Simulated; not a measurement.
`Fc1cccnc1` + H₂ → `c1ccncc1` + H–F at 500 K and 1 bar (hydrogenolysis of a C–F bond).

Gas-phase electronic energies from the program, PBE0-D4/def2-TZVP geometries. CCSD(T)/CBS is the MP2 limit (def2-TZVPP, def2-QZVPP) plus CCSD(T) − MP2 in def2-TZVPP, frozen cores. This one scheme is used for every species.

```tsv
species	CCSD(T)/CBS energy (Eh)	H − E (kJ/mol)	S (J/(mol·K))
`Fc1cccnc1`	-347.13986	251.4	363.2
H₂	-1.17544	41.0	145.5
`c1ccncc1`	-247.95918	268.3	333.0
H–F	-100.39570	39.4	188.7
```

H − E and S are ideal-gas, rigid-rotor, harmonic terms from PBE0-D4/def2-TZVP. For small species the MP2-based limit differs from directly extrapolated CCSD(T) by up to some mEh (0.8 for H₂); such offsets cancel only in part. 1 Eh = 2625.50 kJ/mol, R = 8.31446 J/(mol·K).

Problem. By hand: ΔE, ΔH, ΔS and ΔG.

Solution. ΔE = (-247.95918) + (-100.39570) − (-347.13986) − (-1.17544) = -0.03958 Eh = -103.9 kJ/mol. Δ(H − E) = 268.3 + 39.4 − 251.4 − 41.0 = 15.3, so ΔH = -88.6 kJ/mol. ΔS = 333.0 + 188.7 − 363.2 − 145.5 = 13.0 J/(mol·K). ΔG = -88.6 − 500 × (13.0)/1000 = -95.1 kJ/mol.

Problem. By hand: the equilibrium constant, and the temperature at which ΔG would vanish if ΔH and ΔS stayed fixed.

Solution. log₁₀ K = −ΔG/(RT ln 10) = 9.9. ΔH and −TΔS have one sign here, so there is no such temperature.

The number of gas molecules stays the same, so ΔS is small and ΔH decides. A doubt of 5 kJ/mol in ΔE shifts log₁₀ K by 0.5 here. These are equilibria of isolated gas molecules and say nothing of rates. Largest T1 diagnostic: 0.012 (customary marks: 0.02 for closed shells, 0.045 for open ones).

Wall times of runs on species here (2 to 11 atoms): CCSD(T)/def2-QZVPP single point (2 runs), 0.15 to 0.75 s each on 2 threads; PBE0-D4/def2-TZVP relaxation (4 runs), 0.15 to 31 s each on 2 to 4 threads; MP2/def2-QZVPP single point (2 runs), 27 to 44 s each on 4 threads; CCSD(T)/def2-TZVPP single point (4 runs), 0.1 s to 4.4 min each on 2 to 4 threads. They ran on AMD EPYC 7B13 or Arm Neoverse N1 (where recorded). Some hosts were shared, and the program was a development build.
